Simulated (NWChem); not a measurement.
```tsv
	SMILES	formula	geometry optimised at
A	O[C](=O)[GeH2][Cl]	CH3ClGeO2	PBE0/def2-SVP
B	CB1C=NC=N1	C3H5BN2	PBE0/def2-SVP
C	NB(F)Br	BNH2BrF	PBE0/def2-SVP
D	O[Si@H](F)[SiH3]	Si2H5OF	PBE0/def2-SVP
```

Q: Rank by dipole moment, lowest first, as NWChem gives it at LDA (Slater exchange, PW92)/6-31G*. Flexible species stand in one conformer each, which need not be the lowest.

A: A (1.31 D), D (1.59 D), B (1.87 D), C (3.19 D)
